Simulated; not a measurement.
Consider the formal exchange of groups at the Se–As bond: `C[Se][AsH2]` + `CC=S` → `C[Se]CC=S` + `[AsH3]`.

Gas-phase electronic energies from the program, PBE0-D4/def2-TZVP geometries. CCSD(T)/CBS is the MP2 limit (def2-TZVPP, def2-QZVPP) plus CCSD(T) − MP2 in def2-TZVPP, frozen cores. For As, Se outer-core shells are correlated without core-valence functions, which leaves a few kJ/mol of doubt a bond. Scalar relativity is left out up to krypton. Each species was taken in one conformer, which may not be the lowest.

`C[Se][AsH2]`:

Cartesian coordinates in Å:
```
C 0.807 1.025 0.733
Se 0.351 0.355 -1.044
As -1.104 -1.368 -0.311
H 1.502 1.849 0.574
H -0.082 1.393 1.241
H 1.293 0.250 1.321
H -2.228 -1.057 -1.290
H -0.539 -2.449 -1.224
```

`CC=S`:

Cartesian coordinates in Å:
```
C -0.052 0.608 -0.285
C 0.131 -0.718 0.351
S -1.014 -1.819 0.600
H 0.603 0.692 -1.160
H 0.265 1.397 0.407
H -1.086 0.775 -0.583
H 1.155 -0.935 0.670
```

`C[Se]CC=S`:

Z-matrix (Å, degrees):
```
C
Se 1 1.936
H 1 1.088 2 110.4
H 1 1.090 2 110.1 3 122.2
H 1 1.090 2 106.1 3 -119.1
C 2 1.968 1 97.9 3 -67.5
C 6 1.472 2 105.0 1 -71.4
H 6 1.088 2 109.6 1 50.7
H 6 1.092 2 104.4 1 169.8
S 7 1.616 6 125.2 2 103.9
H 7 1.092 6 114.6 2 -72.9
```

`[AsH3]`:

```xyz
4

As    0.165   -0.518   -0.329
H     1.147    0.563    0.099
H    -0.839    0.514   -0.821
H    -0.473   -0.559    1.052
```

```tsv
species	CCSD(T)/CBS(def2) energy (Eh)
`C[Se][AsH2]`	-4676.77761
`CC=S`	-476.26007
`C[Se]CC=S`	-2916.22394
`[AsH3]`	-2236.79077
```

(1) Work out ΔE.

Largest T1 diagnostic among the species: 0.016.

Results:

(1) ΔE = (-2916.22394) + (-2236.79077) − (-4676.77761) − (-476.26007) = 0.02297 Eh = +60.3 kJ/mol.

From PBE to PBE0 (25 % exact exchange), in def2-TZVPP and without D4, ΔE moves by +3.8 kJ/mol. The D4 term adds −7.6 kJ/mol with B3LYP and −4.4 kJ/mol with PBE0; it sums over pairs of atoms, weighted by their polarisabilities, and B3LYP, whose exchange is more repulsive, gets the larger term.

B3LYP here is the variant with VWN-RPA as its local correlation; programs differ in this.

Wall-clock times of runs on species here (4 to 11 atoms): PBE0-D4/def2-TZVPP single point (4 runs), 0.35 to 4.8 s each on 2 to 4 threads; MP2/def2-QZVPP single point (3 runs), 7 to 45 s each on 4 threads; PBE0-D4/def2-TZVP relaxation (4 runs), 1.4 to 55 s each on 2 to 4 threads; PBE0-D4/def2-TZVP vibrational analysis (3 runs), 4.7 s to 1.7 min each on 2 to 4 threads; CCSD(T)/def2-TZVPP single point (4 runs), 0.95 s to 5.9 min each on 2 to 4 threads; CCSD(T)/def2-QZVPP single point, 2.5 min on 2 threads. They ran on Arm Neoverse V1 or Intel Xeon Platinum 8488C (where recorded). Some hosts were shared, so the times are rough. The program was a development build.
